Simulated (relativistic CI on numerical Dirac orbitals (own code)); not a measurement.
Electric-dipole transitions in Cf⁵¹⁺

Calculated at this level of theory: Dirac-Coulomb-Breit CI, KLI orbitals optimised for each configuration, model QED, unscaled Slater integrals (own radial code, finite nucleus).

Configurations in the expansion (outside the closed core [Ar] 3d10): 4s²4p⁶4d¹⁰4f, 4s²4p⁶4d⁹4f², 4s²4p⁵4d¹⁰4f², 4s²4p⁶4d¹⁰5s, 4s²4p⁶4d¹⁰5p, 4s4p⁶4d¹⁰4f², 4s²4p⁶4d⁹4f5s, 4s²4p⁶4d¹⁰5d, 4s²4p⁶4d¹⁰5f, 4s²4p⁶4d⁹4f5p, 4s²4p⁶4d¹⁰5g, 4s²4p⁶4d¹⁰6s, 4s²4p⁵4d¹⁰4f5s, 4s²4p⁶4d¹⁰6p, 4s²4p⁶4d⁹4f5f, 4s²4p⁶4d¹⁰6d, 4s²4p⁶4d¹⁰6f, 4s4p⁶4d¹⁰5s², 4s²4p⁶4d¹⁰7s, 4s²4p⁶4d¹⁰7p, 4s4p⁶4d¹⁰4f5p, 4s4p⁶4d¹⁰5p², 4s²4p⁶4d¹⁰8s, 4p⁶4d¹⁰4f³, 4p⁶4d⁹4f⁴, 4p⁵4d¹⁰4f⁴, 4p⁶4d⁹4f³5s. Double excitations out of closed p, d and f shells are left out; levels of such configurations are missing from the list, as are those of other unlisted configurations, and high levels can miss mixing partners. These lack a partner that the ground configuration has and come out too high: 4s²4p⁶4d⁹4f5p, 4s²4p⁵4d¹⁰4f5s, 4s²4p⁶4d⁹4f5f.

| λ vac (Å) | Lower | Upper | A (s⁻¹) | log gf | S velocity/length |
| --- | --- | --- | --- | --- | --- |
| 9.8474 | 4s²4p⁶4d¹⁰4f ²F°7/2 [2] | 4s²4p⁵4d¹⁰4f5s ²F7/2 [357] | 1.16e+13 | 0.13 | 0.91 |
| 9.8656 | 4s²4p⁶4d¹⁰4f ²F°5/2 [1] | 4s²4p⁵4d¹⁰4f5s ²F5/2 [347] | 1.37e+13 | 0.08 | 0.91 |
| 9.8711 | 4s²4p⁶4d¹⁰4f ²F°5/2 [1] | 4s²4p⁵4d¹⁰4f5s ⁴F7/2 [345] | 2.38e+13 | 0.44 | 0.91 |
| 9.8888 | 4s²4p⁶4d¹⁰4f ²F°5/2 [1] | 4s²4p⁶4d¹⁰5g ²G7/2 [344] | 4.59e+13 | 0.73 | 0.90 |
| 9.9208 | 4s²4p⁶4d¹⁰4f ²F°7/2 [2] | 4s²4p⁵4d¹⁰4f5s ²G9/2 [352] | 1.63e+13 | 0.38 | 0.92 |
| 10.043 | 4s²4p⁶4d¹⁰4f ²F°7/2 [2] | 4s²4p⁶4d¹⁰5g ²G9/2 [346] | 5.25e+13 | 0.90 | 0.89 |
| 10.994 | 4s²4p⁶4d¹⁰4f ²F°5/2 [1] | 4s²4p⁶4d⁹4f5p ²F5/2 [274] | 8.62e+12 | -0.03 | 1.00 |
| 10.994 | 4s²4p⁶4d¹⁰4f ²F°7/2 [2] | 4s²4p⁶4d⁹4f5p ²F7/2 [294] | 6.60e+12 | -0.02 | 1.00 |
| 11.029 | 4s²4p⁶4d¹⁰4f ²F°5/2 [1] | 4s²4p⁶4d⁹4f5p ²G7/2 [266] | 8.32e+12 | 0.08 | 1.00 |
| 11.047 | 4s²4p⁶4d¹⁰4f ²F°7/2 [2] | 4s²4p⁶4d⁹4f5p ²G9/2 [289] | 8.01e+12 | 0.17 | 1.00 |
| 11.816 | 4s²4p⁶4d¹⁰4f ²F°7/2 [2] | 4s²4p⁶4d⁹4f5p ²F7/2 [235] | 8.20e+12 | 0.14 | 0.93 |
| 11.890 | 4s²4p⁶4d¹⁰4f ²F°7/2 [2] | 4s²4p⁶4d⁹4f5p ²G9/2 [231] | 4.90e+12 | 0.02 | 0.94 |
| 11.905 | 4s²4p⁶4d¹⁰4f ²F°5/2 [1] | 4s²4p⁶4d⁹4f5p ²G7/2 [223] | 6.14e+12 | 0.02 | 0.94 |
| 27.319 | 4s²4p⁶4d¹⁰4f ²F°5/2 [1] | 4s²4p⁶4d⁹4f² ²F5/2 [103] | 1.23e+13 | 0.92 | 0.70 |
| 27.493 | 4s²4p⁶4d¹⁰4f ²F°7/2 [2] | 4s²4p⁶4d⁹4f² ²D5/2 [109] | 1.11e+13 | 0.88 | 0.69 |
| 27.502 | 4s²4p⁶4d¹⁰4f ²F°5/2 [1] | 4s²4p⁶4d⁹4f² ²D3/2 [102] | 9.56e+12 | 0.64 | 0.70 |
| 27.562 | 4s²4p⁶4d¹⁰4f ²F°7/2 [2] | 4s²4p⁶4d⁹4f² ²F7/2 [108] | 1.17e+13 | 1.03 | 0.70 |
| 28.176 | 4s²4p⁶4d¹⁰4f ²F°7/2 [2] | 4s²4p⁶4d⁹4f² ²G9/2 [106] | 7.61e+12 | 0.96 | 0.70 |
| 28.866 | 4s²4p⁶4d¹⁰4f ²F°5/2 [1] | 4s²4p⁶4d⁹4f² ²G7/2 [85] | 5.89e+12 | 0.77 | 0.70 |
| 33.445 | 4s²4p⁶4d⁹4f² ²L17/2 [23] | 4s²4p⁵4d¹⁰4f² ²K°15/2 [128] | 2.09e+12 | 0.75 | 0.87 |
| 33.487 | 4s²4p⁶4d⁹4f² ²K13/2 [6] | 4s²4p⁵4d¹⁰4f² ²I°11/2 [114] | 2.16e+12 | 0.64 | 0.87 |
| 33.492 | 4s²4p⁶4d⁹4f² ⁴K17/2 [41] | 4s²4p⁵4d¹⁰4f² ⁴I°15/2 [143] | 2.08e+12 | 0.75 | 0.87 |
| 33.522 | 4s²4p⁶4d⁹4f² ⁴K15/2 [16] | 4s²4p⁵4d¹⁰4f² ⁴I°13/2 [122] | 2.11e+12 | 0.70 | 0.87 |
| 33.576 | 4s²4p⁶4d¹⁰4f ²F°5/2 [1] | 4s²4p⁶4d⁹4f² ²G7/2 [51] | 1.08e+12 | 0.16 | 0.67 |
| 33.608 | 4s²4p⁶4d⁹4f² ⁴I11/2 [9] | 4s²4p⁵4d¹⁰4f² ⁴H°9/2 [116] | 1.57e+12 | 0.42 | 0.87 |
| 33.621 | 4s²4p⁶4d⁹4f² ⁴H13/2 [21] | 4s²4p⁵4d¹⁰4f² ⁴G°11/2 [125] | 1.92e+12 | 0.59 | 0.88 |
| 33.636 | 4s²4p⁶4d⁹4f² ⁴F3/2 [3] | 4s²4p⁵4d¹⁰4f² ⁴G°5/2 [112] | 1.02e+12 | 0.02 | 0.87 |
| 33.705 | 4s²4p⁶4d⁹4f² ²H9/2 [13] | 4s²4p⁵4d¹⁰4f² ²G°7/2 [119] | 1.94e+12 | 0.42 | 0.88 |
| 33.892 | 4s²4p⁶4d⁹4f² ⁴H9/2 [7] | 4s²4p⁵4d¹⁰4f² ⁴G°7/2 [113] | 1.15e+12 | 0.20 | 0.87 |
| 34.092 | 4s²4p⁶4d¹⁰4f ²F°7/2 [2] | 4s²4p⁶4d⁹4f² ⁴F7/2 [62] | 7.39e+11 | 0.01 | 0.65 |

Terms are leading LS components. Brackets give the number of a level in order of energy, since labels repeat. The list gives strong lines, with weight on those to low levels, among the lowest 400 of 3043 levels, so that lines to higher ones, which can be the strongest, are missing. Levels whose partners in the same complex of configurations lie outside the list can be far off, and so can their lines. Rates are taken at the computed energies, electric ones in the length gauge. A velocity-to-length ratio far from 1 marks an uncertain rate.

At this charge energies of transitions that change n are usually good to better than 1 %, and those within a shell (Δn = 0) to a few per cent.

LS names give the leading component of a level, which can be under half, so a name can repeat, a term be missing and a line seem to break the LS rules.

The run behind this took 3.6 s of wall time on one thread of Arm Neoverse V1. The host was shared, so the time is rough.
